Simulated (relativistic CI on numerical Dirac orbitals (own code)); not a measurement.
One change at a time: Fr⁷⁵⁺

Base calculation: Dirac-Coulomb-Breit CI, separate exchange-only KLI orbitals for each configuration, QED by a radiative potential, unscaled Slater integrals.

CI space (outside the closed core [Ne]): 3s2, 3s 3p, 3p2, 3s 3d, 3d2, 3p 3d, 3p 4s, 3d 4s, 3s 4s, 3s 4p, 3s 4d, 3s 4f, 3s 5s, 3s 5p, 3s 5d, 4s2, 3s 5f, 3s 5g, 3s 6s, 3s 6p, 3s 6d. Levels of other configurations are missing.

Variants: (1) configuration mixing switched off; (2) non-relativistic limit. Shifts of the energy above 3s2 1S_0, in eV, for the lowest level and the first level of each name with at least 55 % of one term (blank where a level changes its place among those of its configuration and J or its character, or is not in the variant):

| Level | Base | Δ(1) | Δ(2) |
| --- | --- | --- | --- |
| 3s2 1S_0 | 0.00 | 0.00 | 0.00 |
| 3s 3p 3P°_0 | 183.03 | -3.85 | -45.52 |
| 3s 3p 3P°_1 | 203.38 | -3.07 | -65.87 |
| 3p2 3P_0 | 434.93 | -5.88 | -118.88 |
| 3s 3p 3P°_2 | 990.36 | -3.76 | -852.85 |
| 3s 3p 1P°_1 | 1036.49 | -1.46 | -842.55 |
| 3p2 3P_1 | 1223.99 | -3.77 | -907.94 |
| 3s 3d 3D_1 | 1252.65 | -4.30 | -870.86 |
| 3s 3d 3D_2 | 1273.92 | -16.57 | -892.13 |
| 3s 3d 3D_3 | 1427.96 | -4.30 | -1046.17 |
| 3p 3d 3F°_2 | 1448.75 | -4.32 | -919.55 |
| 3s 3d 1D_2 | 1448.87 | -7.43 | -1027.51 |
| 3p2 3P_2 | 2039.41 | -4.52 | -1723.36 |
| 3p2 1S_0 | 2063.82 | -1.93 | -1699.29 |

At this charge energies of transitions that change n are usually good to better than 1 %, and those within a shell (Δn = 0) to a few per cent.

Ionisation energy from the two ground configurations alone: base 10418.3 eV. The NIST ASD value (theoretical) is 10420 eV.

LS names give the leading component of a level, which can be under half, so a name can repeat, a term be missing and a line seem to break the LS rules.

Time and hardware: 3 timed runs behind this needed 0.39 to 1.3 s of wall time each, on one thread (processor not recorded).
